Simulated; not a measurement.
All-electron atom: the chlorine ion Cl10+ in [He] 2s2 2p3. All-electron calculation, non-relativistic Kohn-Sham, BLYP, spin-unpolarised, spherical densities, point nucleus. Program: a radial shooting solver on a logarithmic mesh with Libxc functionals.

Normalised radial functions P(r) = r R(r), r in bohr:

```
   r/bohr * 2p, o 3p (the largest magnitude, 1.62, reaches the edge; | marks zero, & curves that meet)
  0.01006                             &
  0.01259                             &
  0.01575                             o*
   0.0197                             o*
  0.02465                             |&
  0.03083                             |o*
  0.03858                             | o*
  0.04826                             | o  *
  0.06038                             |  o   *
  0.07554                             |   o    *
   0.0945                             |     o     *
   0.1173                             |      o        *
   0.1467                             |        o          *
   0.1836                             |         o            *
   0.2297                             |          o              *
   0.2873                             |        o                 *
   0.3595                             |     o                  *
   0.4497                             o                    *
   0.5626                      o      |               *
   0.7039               o             |         *
   0.8806           o                 |    *
    1.093           o                 | *
    1.367                o            |*
    1.711                      o      *
     2.14                          o  *
    2.677                            o*
     3.35                             &
```

2p: eigenvalue -493.77 eV, 0 radial nodes, <r> = 0.363 bohr, 90 % of the charge inside 0.591 bohr. 3p (empty): eigenvalue -191.68 eV, 1 radial node at r = 0.448 bohr, <r> = 1.03 bohr, 90 % of the charge inside 1.51 bohr.

The run behind this took 0.06 s on one thread (processor not recorded).
